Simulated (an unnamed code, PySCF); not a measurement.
System: C₄H₅, net charge 0, doublet state. It need not be the lowest isomer of its formula. 
Geometry from a B3LYP-D3(BJ)/def2-TZVP (unnamed code) optimisation:
SMILES: CC1=C[CH]1
```xyz
9

C      1.5704    -0.0434    -0.0304
C      0.1025     0.0124     0.0296
C     -0.9996     0.6074     0.4180
C     -1.1416    -0.6389    -0.3274
H      1.9202    -0.9881     0.3956
H      1.9055    -0.0252    -1.0707
H      2.0337     0.7835     0.5078
H     -1.4719     1.4219     0.9387
H     -1.5777    -0.8170    -1.3107
```
Charge 0, spin multiplicity 2.

Total electronic energies in hartree. Cores are frozen in the correlated levels unless marked. Open shells are spin-unrestricted. Spin-orbit coupling is left out. No relativistic terms. CBS marks a two-point X^-3 extrapolation of the correlation energy; Hartree-Fock from the larger set. The bracket is a focal-point correction in the basis named.

```csv
level,program,energy (Eh)
HF/aug-cc-pVDZ,unnamed code,-154.25708
HF/cc-pVDZ,unnamed code,-154.25175
PBE-D4/def2-TZVPD,unnamed code + dftd4,-155.12945
BLYP-D3(BJ)/def2-TZVPD,unnamed code + dftd3,-155.27256
BLYP/def2-TZVPD,unnamed code,-155.26108
r2SCAN/def2-TZVPD,unnamed code,-155.23934
B97M-V/def2-TZVPD,unnamed code,…
M06-2X/def2-TZVPD,PySCF,-155.26122
CAM-B3LYP/def2-TZVPD,unnamed code,…
wB97M-V/def2-TZVPD,unnamed code,…
RPA@PBE/cc-pVQZ,unnamed code,-155.37479
SCS-MP2/cc-pVTZ,unnamed code,-154.91158
CCSD/STO-3G,unnamed code,-152.61463
CCSD(T) with core electrons/cc-pwCVTZ,unnamed code,-155.18074
"RI-MP2/CBS(aug-cc-pVTZ,aug-cc-pVQZ)+[CCSD(T)-MP2]/aug-cc-pVTZ",unnamed code,-155.0565
```

Task: Complete the blanks.

Result: 
- B97M-V/def2-TZVPD, energy (Eh): -155.34013
- CAM-B3LYP/def2-TZVPD, energy (Eh): -155.24162
- wB97M-V/def2-TZVPD, energy (Eh): -155.25523
